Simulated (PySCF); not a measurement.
# Multinuclear NMR of benzylamine

Geometry:
```json
{"atom": "N1", "x (Å)": "2.730", "y (Å)": "0.019", "z (Å)": "0.191"}
{"atom": "C2", "x (Å)": "1.667", "y (Å)": "0.973", "z (Å)": "-0.111"}
{"atom": "C3", "x (Å)": "0.274", "y (Å)": "0.402", "z (Å)": "-0.077"}
{"atom": "C4", "x (Å)": "-0.267", "y (Å)": "-0.227", "z (Å)": "-1.195"}
{"atom": "C5", "x (Å)": "-1.524", "y (Å)": "-0.810", "z (Å)": "-1.146"}
{"atom": "C6", "x (Å)": "-2.264", "y (Å)": "-0.770", "z (Å)": "0.027"}
{"atom": "C7", "x (Å)": "-1.741", "y (Å)": "-0.139", "z (Å)": "1.145"}
{"atom": "C8", "x (Å)": "-0.483", "y (Å)": "0.442", "z (Å)": "1.090"}
{"atom": "H9", "x (Å)": "2.699", "y (Å)": "-0.748", "z (Å)": "-0.471"}
{"atom": "H10", "x (Å)": "2.568", "y (Å)": "-0.392", "z (Å)": "1.104"}
{"atom": "H11", "x (Å)": "1.869", "y (Å)": "1.395", "z (Å)": "-1.099"}
{"atom": "H12", "x (Å)": "1.744", "y (Å)": "1.797", "z (Å)": "0.603"}
{"atom": "H13", "x (Å)": "0.303", "y (Å)": "-0.255", "z (Å)": "-2.119"}
{"atom": "H14", "x (Å)": "-1.931", "y (Å)": "-1.293", "z (Å)": "-2.028"}
{"atom": "H15", "x (Å)": "-3.248", "y (Å)": "-1.223", "z (Å)": "0.066"}
{"atom": "H16", "x (Å)": "-2.317", "y (Å)": "-0.095", "z (Å)": "2.063"}
{"atom": "H17", "x (Å)": "-0.081", "y (Å)": "0.942", "z (Å)": "1.966"}
```

PySCF 2.14.0 with density-fitted response routines calculation with σ from GIAO-B97-2/pcSseg-2 and PBE0-D3(BJ)/def2-TZVP geometry; non-relativistic Hamiltonian, one conformer, equivalent nuclei averaged, gas phase.

Problem. Where does ¹⁵N resonate?

Solution. 
```json
{"atoms": "N1", "environment": "amine nitrogen", "σ (ppm)": "205.6", "δ (ppm)": "-338.9"}
```

Shieldings were converted by a linear fit to measured shifts: ¹⁵N (scatter 6.4 ppm rms vs CH3NO2, solution or neat liquid). Occasional misses reach two or three times the rms, and more in compound classes unlike the fitted ones.

On a 300 MHz spectrometer ¹⁵N resonates near 30.4 MHz, so 1 ppm is 30.4 Hz.

Cost: the B97-2/pcSseg-2 NMR shielding run behind this (17 atoms in its input) needed 81 s on 2 threads of Intel Xeon at 2.7 GHz, with a peak memory of 2.8 GiB. The host was shared with other jobs.
